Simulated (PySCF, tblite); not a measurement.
Isomers of C4H4Cl3 (doublet state), one GFN2-xTB conformer each. Single-point energies are computed at B3LYP/pcH-1 (PySCF, gas phase, no added dispersion term), electronic only. GFN2-xTB treats the open shell by occupation alone, and not every SCF solution was tested for stability.

Problem. Rank them by B3LYP/pcH-1 energy, lowest first (kJ/mol).
A. `[CH2:1]/[CH:2]=[CH:3]/[C:4]([Cl:5])([Cl:6])[Cl:7]` (doublet state) with H–C1–C2–C3 0° and 180°
B. `[CH2:1]/[CH:2]=[CH:3]\[C:4]([Cl:5])([Cl:6])[Cl:7]` (doublet state) with H–C1–C2–C3 180° and 0°
C. `[Cl:1][C:2]([Cl:3])[C:4]1([Cl:5])[CH2:6][CH2:7]1` (doublet state) with Cl1–C2–C4–Cl5 77°

Solution. A (0.0), B (13.4), C (37.2).

As drawn, the highest has a three-membered ring, which the lowest lacks. Neighbours under 21 kJ/mol apart ([CH2]/C=C/C(Cl)(Cl)Cl and [CH2]/C=C\C(Cl)(Cl)Cl) can change places with a better method, another conformer or zero-point energy. [CH2]/C=C/C(Cl)(Cl)Cl and [CH2]/C=C\C(Cl)(Cl)Cl are stereoisomers, 13.4 kJ/mol apart in the conformers taken. GFN2-xTB itself gives, in the same order: 20.8, 25.8, 0.0. GFN2-xTB puts Cl[C](Cl)C1(Cl)CC1 lowest instead; measured from each level's own lowest isomer, the values differ by up to 37.2 kJ/mol (Cl[C](Cl)C1(Cl)CC1: 0.0 against 37.2).

Problem. What happens when harmonic zero-point energies from GFN2-xTB frequencies are added?

Solution. 
```csv
SMILES,ZPE (kJ/mol),electronic (kJ/mol),with ZPE (kJ/mol)
[CH2]/C=C/C(Cl)(Cl)Cl,168.2,0.0,0.0
[CH2]/C=C\C(Cl)(Cl)Cl,168.8,13.4,14.0
Cl[C](Cl)C1(Cl)CC1,176.3,37.2,45.3
```

The zero-point energies span 8.1 kJ/mol. The order is unchanged.

Wall times with 11 atoms in the input: PySCF (3 runs), 58 s to 1.7 min each. They ran on one thread of various Arm Neoverse and Intel Xeon processors. The times give a sense of scale. The hosts were shared, so the times are rough.
